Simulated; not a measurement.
The gradient vanishes at this geometry of H4SSi2.

```xyz
7

S      0.7011    -0.5599     0.8956
Si    -1.1578     0.2095     0.0770
Si     2.0142    -0.0886    -0.7344
H     -2.2168    -0.0370     1.1008
H     -1.0409     1.6742    -0.1865
H     -1.5018    -0.5047    -1.1879
H      3.2018    -0.6936     0.0355
```
Charge 0, spin multiplicity 1.

Task: A frequency calculation with PBE/def2-TZVP, restricted as run follows. What does it show?

Result: First-order saddle, 54i cm⁻¹. Vibrational wavenumbers (cm⁻¹): 54i, 121, 342, 467, 491, 589, 599, 760, 886, 907, 908, 1959 (the lowest ones). The lowest imaginary mode moves mainly H4, H6, H5. Stepping along it and relaxing lowers the energy by 1.69 kJ/mol: the bonds are kept (that point against this one: another conformation, H–Si–S–Si torsions 0/120/121/180° against 61/180°), and the point group is then Cs (minimum). Another start of this set ends 72.3 kJ/mol lower than the final point ([SiH2]1[SiH2]S1; C2v).
